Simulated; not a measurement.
Results of a calculation; reference values are marked as such.
Minus the highest occupied eigenvalue as an estimate of the ionisation energy, At40+ to At59+. The LB94 potential has the -1/r tail that LDA and GGA lack but no energy functional. Code: a radial shooting solver on a logarithmic mesh with Libxc functionals. Model: non-relativistic Kohn-Sham, LB94 model potential, spin-polarised, spherical densities, point nucleus; open shells are filled with parallel spins first (spin-orbit coupling, left out, can overturn this in heavy ions); relativity is left out, which matters for an element this heavy.

At40+: configuration [Kr] 4d9; HOMO 4d down; -e(HOMO) (eV) 2016.3; <r> (bohr) 0.361; IE, NIST (eV) 2007; kind theory
At41+: configuration [Kr] 4d8; HOMO 4d down; -e(HOMO) (eV) 2078.9; <r> (bohr) 0.358; IE, NIST (eV) 2071; kind theory
At42+: configuration [Kr] 4d7; HOMO 4d down; -e(HOMO) (eV) 2142.1; <r> (bohr) 0.356; IE, NIST (eV) 2139; kind theory
At43+: configuration [Kr] 4d6; HOMO 4d down; -e(HOMO) (eV) 2205.9; <r> (bohr) 0.353; IE, NIST (eV) 2203; kind theory
At44+: configuration [Kr] 4d5; HOMO 4d up; -e(HOMO) (eV) 2279.9; <r> (bohr) 0.352; IE, NIST (eV) 2266; kind theory
At45+: configuration [Kr] 4d4; HOMO 4d up; -e(HOMO) (eV) 2345.0; <r> (bohr) 0.349; IE, NIST (eV) 2373; kind theory
At46+: configuration [Kr] 4d3; HOMO 4d up; -e(HOMO) (eV) 2410.8; <r> (bohr) 0.347; IE, NIST (eV) 2439; kind theory
At47+: configuration [Kr] 4d2; HOMO 4d up; -e(HOMO) (eV) 2477.1; <r> (bohr) 0.345; IE, NIST (eV) 2510; kind theory
At48+: configuration [Kr] 4d1; HOMO 4d up; -e(HOMO) (eV) 2543.9; <r> (bohr) 0.342; IE, NIST (eV) 2576; kind theory
At49+: configuration [Kr]; HOMO 4p; -e(HOMO) (eV) 2796.5; <r> (bohr) 0.355; IE, NIST (eV) 2841; kind theory
At50+: configuration [Ar] 3d10 4s2 4p5; HOMO 4p down; -e(HOMO) (eV) 2861.7; <r> (bohr) 0.353; IE, NIST (eV) 2905; kind theory
At51+: configuration [Ar] 3d10 4s2 4p4; HOMO 4p down; -e(HOMO) (eV) 2927.5; <r> (bohr) 0.351; IE, NIST (eV) 2977; kind theory
At52+: configuration [Ar] 3d10 4s2 4p3; HOMO 4p up; -e(HOMO) (eV) 2999.9; <r> (bohr) 0.350; IE, NIST (eV) 3042; kind theory
At53+: configuration [Ar] 3d10 4s2 4p2; HOMO 4p up; -e(HOMO) (eV) 3066.4; <r> (bohr) 0.348; IE, NIST (eV) 3312; kind theory
At54+: configuration [Ar] 3d10 4s2 4p1; HOMO 4p up; -e(HOMO) (eV) 3133.4; <r> (bohr) 0.346; IE, NIST (eV) 3388; kind theory
At55+: configuration [Ar] 3d10 4s2; HOMO 4s; -e(HOMO) (eV) 3302.8; <r> (bohr) 0.350; IE, NIST (eV) 3573; kind theory
At56+: configuration [Ar] 3d10 4s1; HOMO 4s up; -e(HOMO) (eV) 3371.5; <r> (bohr) 0.348; IE, NIST (eV) 3649; kind semi-emp.
At57+: configuration [Ar] 3d10; HOMO 3d; -e(HOMO) (eV) 5974.6; <r> (bohr) 0.150; IE, NIST (eV) 5976; kind theory
At58+: configuration [Ar] 3d9; HOMO 3d down; -e(HOMO) (eV) 6125.3; <r> (bohr) 0.149; IE, NIST (eV) 6122; kind theory
At59+: configuration [Ar] 3d8; HOMO 3d down; -e(HOMO) (eV) 6277.0; <r> (bohr) 0.148; IE, NIST (eV) 6279; kind theory

Reference values: NIST Atomic Spectra Database (exp. = measured, semi-emp. = semi-empirical, theory = theoretical value adopted there). Relativity is left out here, which matters for elements this heavy. Open shells are spherical and high-spin; term and fine-structure splittings are not resolved. For the highly charged ions the gap to NIST does not measure LB94 alone. Relativity, which these runs lack, binds the s electron of At56+ more strongly by about 160 eV (Dirac minus Schroedinger energy of a one-electron ion with the same level; inner penetration adds to it), while NIST minus -e(HOMO) is 277.45 eV. Steps in the NIST column where removal passes from j = l + 1/2 to j = l - 1/2 have no counterpart in these runs.

Time and hardware: 20 timed runs behind this took 0.17 to 0.26 s of wall time each (median 0.23 s), on one thread (processor not recorded).
